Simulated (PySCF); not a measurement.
Level of theory: shielding tensors at PBE0/pcSseg-1 (GIAO), coordinates at the GFN2-xTB level, in PySCF 2.14.0 with density-fitted response routines (non-relativistic Hamiltonian, no solvent, a single conformation, averaged over atoms made equivalent by symmetry, fast rotation or ring inversion).

Chemical shifts δ = σref − σ; ¹H (31.72 ppm), ¹³C (186.93 ppm) against TMS, all at this level. Shifts are as computed. Against solution values, carbons near 30 ppm lie about +3 ppm off and those near 130 ppm about +5 ppm; carbons on Cl a further +6 ppm. Of 1211 compounds with measured shifts, 218 miss one by over three times the rms of a fit or turn the order of signals round; such compounds aren't used in these exercises. Carbons bonded to Cl come out too deshielded.

Task: Order these molecules by the shift of their most shielded carbon, lowest δ first.
A. FC1=Cc2ccccc2CC1
B. N#Cc1ccoc1
C. C=CCn1nc(F)cc1[SiH3]

Result: A (29.2 ppm, allylic sp3 CH2), C (59.9 ppm, allylic sp3 CH2 bonded to N), B (105.7 ppm, substituted aromatic carbon).

Task: Order these molecules by the shift of their most deshielded carbon-bound hydrogen, lowest δ first.
A. O=Cc1nnc(Cl)o1
B. C=CCn1nc(F)cc1[SiH3]
C. N#Cc1ccoc1
D. FC1=Cc2ccccc2CC1

Result: B (6.21 ppm, hydrogen on an aromatic CH), D (7.48 ppm, hydrogen on an aromatic CH), C (7.96 ppm, hydrogen on an aromatic CH next to the ring oxygen), A (10.09 ppm, hydrogen on an aldehyde carbonyl carbon).

Task: How many ¹³C and ¹H signals does each give (equivalence by symmetry and fast rotation, but not about amide C–N or C=N bonds)? `N#Cc1ccoc1`, `O=Cc1nnc(Cl)o1`, `FC1=Cc2ccccc2CC1`, `C=CCn1nc(F)cc1[SiH3]`

Result: N#Cc1ccoc1: 5 C, 3 H; O=Cc1nnc(Cl)o1: 3 C, 1 H; FC1=Cc2ccccc2CC1: 10 C, 7 H; C=CCn1nc(F)cc1[SiH3]: 6 C, 6 H.

Cost: 4 timed runs behind this (PBE0/pcSseg-1 NMR shielding; inputs of 9 to 20 atoms) took 16 to 87 s of wall time each, on one thread of Arm Neoverse V1 or Intel Xeon at 2.5 GHz (where recorded). Some hosts were shared, so the times are rough.
